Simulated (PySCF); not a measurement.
**Telling isomers of C₈H₉OP apart by NMR**

Computed data (PySCF 2.14.0 with density-fitted response routines): PBE0/pcSseg-1 with gauge-including orbitals, geometry from GFN2-xTB. A single conformation, no solvent model, no relativistic terms, equivalent nuclei averaged.

Shifts are taken against calculated references (same method and geometry level): 1H (σref 31.72), 13C (σref 186.93) vs TMS. Splittings of carbon signals by F and P are missing where no couplings were computed. Where no couplings were computed, multiplicities follow the n + 1 count of equivalent neighbours, and m marks all less simple cases (inequivalent or close neighbours, rings, F or P nearby). Shifts are as computed. Against solution values, carbons near 30 ppm lie about +3 ppm off and those near 130 ppm about +5 ppm. Of 1211 compounds with measured shifts, 218 miss one by over three times the rms of a fit or turn the order of signals round; such compounds aren't used in these exercises.

(1) Tabulate the signals of `CC(=O)c1cpcc(C)c1`, `O=[P@@H]1CCc2ccccc21`, `CC(=O)c1cccpc1C`, `CC(=O)c1ccpcc1C` and their relative energies.

(2) What is the quickest way to tell O=[P@@H]1CCc2ccccc21 from CC(=O)c1ccpcc1C?

(3) What is the quickest way to tell O=[P@@H]1CCc2ccccc21 from CC(=O)c1cccpc1C?

(4) What is the quickest way to tell CC(=O)c1cpcc(C)c1 from CC(=O)c1ccpcc1C?

Results:

(1) 
```json
{"SMILES": "CC(=O)c1cpcc(C)c1", "carbon types": "3×C 3×CH 2×CH3", "δC": "201.8, 169.4, 161.4, 149.9, 142.9, 137.2, 28.8, 28.0", "δH": "9.50 (m, 1H), 9.20 (m, 1H), 8.66 (m, 1H), 2.77 (s, 3H), 2.75 (s, 3H)", "E rel. (kcal/mol)": "17.9"}
{"SMILES": "O=[P@@H]1CCc2ccccc21", "carbon types": "2×C 4×CH 2×CH2", "δC": "151.1, 139.9, 137.6, 136.2, 132.7, 131.7, 33.9, 29.2", "δH": "8.31 (m, 1H), 8.19 (m, 1H), 7.73 (m, 1H), 7.68 (m, 1H), 7.55 (m, 1H), 3.04 (m, 1H), 2.83 (m, 1H), 2.27 (m, 1H), 2.10 (m, 1H)", "E rel. (kcal/mol)": "0.0"}
{"SMILES": "CC(=O)c1cccpc1C", "carbon types": "3×C 3×CH 2×CH3", "δC": "211.4, 178.7, 168.5, 149.5, 136.0, 132.4, 33.0, 26.6", "δH": "9.15 (m, 1H), 8.07 (m, 1H), 7.70 (m, 1H), 3.07 (m, 3H), 2.60 (s, 3H)", "E rel. (kcal/mol)": "23.9"}
{"SMILES": "CC(=O)c1ccpcc1C", "carbon types": "3×C 3×CH 2×CH3", "δC": "208.3, 167.5, 161.8, 149.7, 141.6, 138.8, 32.5, 29.5", "δH": "9.13 (m, 1H), 9.13 (m, 1H), 8.37 (m, 1H), 2.89 (s, 3H), 2.68 (s, 3H)", "E rel. (kcal/mol)": "21.7"}
```

Energies are electronic energies at PBE0/pcSseg-1 on these geometries, without zero-point or thermal terms, each for the one conformer computed, which needn't be the lowest.

(2) Both give the same number of carbon signals, but DEPT or the intensities differ. The first has an sp3 CH2 bonded to P at 33.9 ppm, the second a methyl carbon α to a carbonyl (CH3) at 32.5 ppm. Their most deshielded carbons lie at 151.1 and 208.3 ppm. In the proton spectra the most deshielded non-exchanging signals are 8.31 (m, 1H) and 9.13 (m, 1H).

(3) Both give the same number of carbon signals, but DEPT or the intensities differ. The first has an sp3 CH2 bonded to P at 33.9 ppm, the second a methyl carbon α to a carbonyl (CH3) at 33.0 ppm. Their most deshielded carbons lie at 151.1 and 211.4 ppm. In the proton spectra the most deshielded non-exchanging signals are 8.31 (m, 1H) and 9.15 (m, 1H).

(4) Both give the same number of carbon signals, with the same numbers of each carbon type, so the positions decide. The first has a ketone carbonyl carbon (C) at 201.8 ppm, the second a ketone carbonyl carbon (C) at 208.3 ppm.

Timing: 4 timed runs behind this (PBE0/pcSseg-1 NMR shielding; inputs of 19 atoms) needed 35 to 60 s of wall time each, on one thread of various Arm Neoverse and Intel Xeon processors. The hosts were shared with other jobs.
